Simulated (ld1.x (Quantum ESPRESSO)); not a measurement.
# Configuration tests for Se (PAW)

```
Element                 : selenium (Se)
Generator               : ld1.x (Quantum ESPRESSO) 7.5
Type                    : PAW
Functional              : LDA (PZ)
Relativity              : scalar-relativistic
Frozen core             : [Ar]
Valence charge          : 16
Reference configuration : 3d10 4s2 4p3 (charge +1)
Partial waves           : 4s (bound): rcut 1.20, rcutus 1.50 bohr; 4s channel at 0.3 Ry: rcut 1.20, rcutus 1.50 bohr; 4p (bound): rcut 1.70, rcutus 1.90 bohr; 4p channel at -0.25 Ry: rcut 1.70, rcutus 1.90 bohr; 3d (bound): rcut 0.50, rcutus 0.60 bohr; 3d channel at 0.1 Ry: rcut 0.50, rcutus 0.60 bohr; 4f channel at 0.05 Ry: rcut 1.75, rcutus 2.00 bohr; 4f channel at 2.45 Ry: rcut 1.75, rcutus 2.00 bohr
Local potential         : all-electron potential smoothed inside 1.45 bohr (lloc = -1)
Core correction         : a·sin(br)/r model core, default radius (core density twice the valence density)
Augmentation charge     : PSQ, inside the norm-conserving radii
```

Energies are relative to the spin-unpolarised reference configuration 3d10 4s2 4p3; without spin polarisation the order of configurations can differ from experiment. Spin-polarised rows fill each open shell by Hund’s rule, majority spin first.

```
        valence configuration  charge  ΔE all-electron (eV)  error AE − PS (meV)
                 3d10 4s2 4p4       0               -11.009                 +1.8
                 3d10 4s2 4p2      +2                20.558                 -3.7
                 3d10 4s2 4p1      +3                51.714                  -11
               3d10 4s2 4p3.5    +0.5                -6.621                 +1.1
                  3d9 4s2 4p4      +1                53.358                 -269
                 3d10 4s2 4p0      +4                94.287                  -25
               3d10 4s2 4p4.3    -0.3               -12.645                 +2.1
3d10 4s2 4p3 (spin-polarised)      +1                -1.638                 -0.3
3d10 4s2 4p4 (spin-polarised)       0               -11.602                 +1.8
```

Levels in the configuration 3d10 4s2 4p0:

```csv
level,all-electron (eV),pseudo (eV)
3d,-104.653,-104.768
4s,-62.192,-62.208
```

Time and hardware: the run behind this took 2.6 s of wall time on one thread (processor not recorded).
